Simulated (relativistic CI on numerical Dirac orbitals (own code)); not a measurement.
## Line list: Forbidden lines, Ra54+

Method of calculation: Dirac-Coulomb-Breit CI, KLI orbitals optimised for each configuration, model QED, unscaled Slater integrals (own radial code, finite nucleus).

CI space (outside the closed core [Ar] 3d10): 4s2 4p4, 4s 4p5, 4s2 4p3 4d, 4p6, 4s2 4p3 4f, 4s 4p4 4d, 4s 4p4 4f, 4s2 4p2 4d 4f, 4p5 4d, 4s 4p3 4d2, 4p5 4f, 4s 4p3 4f2, 4p4 4d 4f, 4s2 4p3 5s, 4s2 4p2 4f 5s, 4s2 4p3 5p, 4p5 5s, 4s 4p3 4d 5s, 4s2 4p3 5d, 4s 4p4 5s, 4s2 4p3 5f, 4s 4p4 5p, 4s2 4p3 5g, 4p4 4f 5s, 4s 4p4 5d, 4s 4p4 5f, 4s2 4p3 6s, 4s2 4p2 4d2, 4s2 4p 4d3, 4s2 4p 4d2 4f, 4s 4p2 4d3, 4s 4p2 4d2 4f, 4s2 4p 4d2 5s, 4s2 4p2 4f2, 4s2 4p 4d 4f2, 4s2 4p 4f3, 4s 4p2 4d 4f2, 4s 4p2 4f3, 4s2 4p 4f2 5s, 4s2 4p2 5s2, 4s2 4p 4d 5s2, 4s2 4p 4f 5s2, 4s 4p2 4d 5s2, 4s 4p2 4f 5s2. Double excitations out of closed p, d and f shells are left out; levels of such configurations are missing from the list, as are those of other unlisted configurations, and high levels can miss mixing partners. These lack a partner that the ground configuration has and come out too high: 4s2 4p3 5p, 4s2 4p3 5d, 4s 4p4 5s, 4s2 4p3 5f, 4s 4p4 5p.

| λ vac (Å) | Lower | Upper | Type | A (s⁻¹) | log gf |
| --- | --- | --- | --- | --- | --- |
| 48.471 | 4s2 4p4 3P_2 [1] | 4s2 4p3 4d 3F°_4 [9] | M2 | 2.68e+04 | -7.07 |
| 48.805 | 4s2 4p3 4d 3F°_4 [9] | 4s2 4p3 4d 1F°_3 [43] | M1 | 5.56e+07 | -3.86 |
| 49.841 | 4s2 4p3 4d 3D°_3 [32] | 4s2 4p3 4d 3F°_4 [128] | M1 | 2.35e+07 | -4.10 |
| 49.887 | 4s2 4p3 4d 5D°_4 [33] | 4s2 4p3 4d 3F°_4 [128] | M1 | 8.90e+07 | -3.52 |
| 50.055 | 4s2 4p4 3P_1 [7] | 4s2 4p4 3P_0 [31] | M1 | 2.62e+08 | -4.01 |
| 50.983 | 4s2 4p4 3P_2 [1] | 4s2 4p4 1D_2 [8] | E2 | 1.02e+07 | -4.70 |
| 50.983 | 4s2 4p4 3P_2 [1] | 4s2 4p4 1D_2 [8] | M1 | 6.25e+07 | -3.91 |
| 51.230 | 4s2 4p4 1D_2 [8] | 4s2 4p4 3P_0 [31] | E2 | 3.02e+07 | -4.93 |
| 51.313 | 4s2 4p3 4d 3D°_2 [3] | 4s2 4p3 4d 3G°_4 [21] | E2 | 2.87e+06 | -4.99 |
| 51.462 | 4s2 4p3 4d 3F°_4 [34] | 4s2 4p3 4d 3F°_4 [128] | M1 | 1.46e+07 | -4.28 |
| 51.784 | 4s2 4p3 4d 3F°_4 [9] | 4s2 4p3 4d 3G°_5 [36] | E2 | 5.98e+06 | -4.58 |
| 51.784 | 4s2 4p3 4d 3F°_4 [9] | 4s2 4p3 4d 3G°_5 [36] | M1 | 1.99e+07 | -4.05 |
| 51.909 | 4s2 4p3 4d 3G°_5 [36] | 4s2 4p3 4d 3F°_4 [128] | M1 | 2.58e+07 | -4.03 |
| 52.202 | 4s2 4p4 3P_2 [1] | 4s2 4p4 3P_1 [7] | E2 | 6.83e+06 | -5.08 |
| 52.202 | 4s2 4p4 3P_2 [1] | 4s2 4p4 3P_1 [7] | M1 | 1.02e+08 | -3.90 |
| 52.236 | 4s2 4p3 4d 3F°_4 [9] | 4s2 4p3 4d 3F°_4 [34] | E2 | 4.03e+06 | -4.83 |
| 52.236 | 4s2 4p3 4d 3F°_4 [9] | 4s2 4p3 4d 3F°_4 [34] | M1 | 1.35e+07 | -4.31 |
| 52.470 | 4s2 4p3 4d 3F°_3 [6] | 4s2 4p3 4d 3G°_4 [21] | E2 | 6.28e+06 | -4.63 |
| 52.470 | 4s2 4p3 4d 3F°_3 [6] | 4s2 4p3 4d 3G°_4 [21] | M1 | 1.90e+07 | -4.15 |
| 53.372 | 4s2 4p3 4d 3D°_2 [10] | 4s2 4p3 4d 3F°_4 [34] | E2 | 3.76e+06 | -4.84 |
| 53.550 | 4s2 4p4 1S_0 [2] | 4s2 4p4 1D_2 [8] | E2 | 2.36e+06 | -5.29 |
| 53.966 | 4s2 4p3 4d 3F°_4 [9] | 4s2 4p3 4d 5D°_4 [33] | M1 | 7.78e+07 | -3.51 |
| 54.896 | 4s2 4p4 1S_0 [2] | 4s2 4p4 3P_1 [7] | M1 | 3.64e+07 | -4.31 |
| 55.291 | 4s2 4p3 4d 1F°_3 [43] | 4s2 4p3 4d 3F°_4 [128] | M1 | 1.04e+07 | -4.37 |
| 56.262 | 4s2 4p3 4d 3D°_3 [11] | 4s2 4p3 4d 3G°_5 [36] | E2 | 2.17e+06 | -4.95 |
| 56.796 | 4s2 4p3 4d 3D°_3 [11] | 4s2 4p3 4d 3F°_4 [34] | M1 | 8.26e+06 | -4.44 |
| 58.452 | 4s2 4p3 4d 1F°_3 [49] | 4s2 4p3 4d 3F°_4 [128] | M1 | 2.67e+07 | -3.91 |
| 58.846 | 4s2 4p3 4d 3D°_3 [11] | 4s2 4p3 4d 5D°_4 [33] | M1 | 3.31e+07 | -3.81 |
| 249.51 | 4s2 4p3 4d 3G°_4 [21] | 4s2 4p3 4d 3G°_5 [36] | M1 | 6.91e+05 | -4.15 |
| 266.29 | 4s2 4p3 4d 3F°_3 [6] | 4s2 4p3 4d 3F°_4 [9] | M1 | 6.13e+05 | -4.23 |

Terms are leading LS components. Brackets give the number of a level in order of energy, since labels repeat. The list gives strong lines, with weight on those to low levels, among the lowest 400 of 11239 levels, so that lines to higher ones, which can be the strongest, are missing. Levels whose partners in the same complex of configurations lie outside the list can be far off, and so can their lines. Rates are taken at the computed energies, electric ones in the length gauge.

At this charge energies of transitions that change n are usually good to better than 1 %, and those within a shell (Δn = 0) to a few per cent.

LS names give the leading component of a level, which can be under half, so a name can repeat, a term be missing and a line seem to break the LS rules.

Run time: the calculation behind this took 19 s (wall time) on one thread of Intel Xeon 6975P-C (Granite Rapids). The host was shared with other jobs, which can slow a run.
